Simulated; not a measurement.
Reactions of `OB(O)S`.

Gas-phase electronic energies from the program, PBE0-D4/def2-TZVP geometries. CBS: MP2 limit from def2 TZ/QZ plus the TZ coupled-cluster correction, frozen cores. This one scheme is used for every species. Functionals use def2-TZVPP. For Br outer-core shells are correlated without core-valence functions, which leaves a few kJ/mol of doubt a bond. Scalar relativity is left out up to krypton. Each species was taken in one conformer, which may not be the lowest.

```tsv
reaction	ωB97X-V (kJ/mol)	CCSD(T)/CBS(def2) (kJ/mol)
`OB(O)S` + `CCO` → `CCOB(O)O` + H₂S	-74	-75
`OB(O)S` + `BNC` → `CNBB(O)S` + H₂O	135	129
`OB(O)S` + `FB(Cl)Br` → `OB(S)Cl` + `OB(F)Br`	-27	-27
`OB(O)S` + `O[Si](Cl)(Cl)Cl` → `OB(O)O[Si](Cl)(Cl)Cl` + H₂S	-71	-72
`OB(O)S` + `COC(=O)OC` → `COB(O)S` + `COC(=O)O`	2	3
`OB(O)S` + `C[SiH3]` → `C[SiH2]B(O)O` + H₂S	83	84
`OB(O)S` + `CB(O)[SiH2][SiH3]` → `OB(S)[SiH2][SiH3]` + `CB(O)O`	-10	-12
```

Largest T1 diagnostic: 0.014, for `OB(S)[SiH2][SiH3]`.

Wall times of runs on species here: PBE0-D4/def2-TZVP vibrational analysis (14 runs), 0.8 s to 4.1 min each. They ran on 2 to 4 threads of various AMD EPYC and Arm Neoverse processors (where recorded). Some shared hosts; development build.
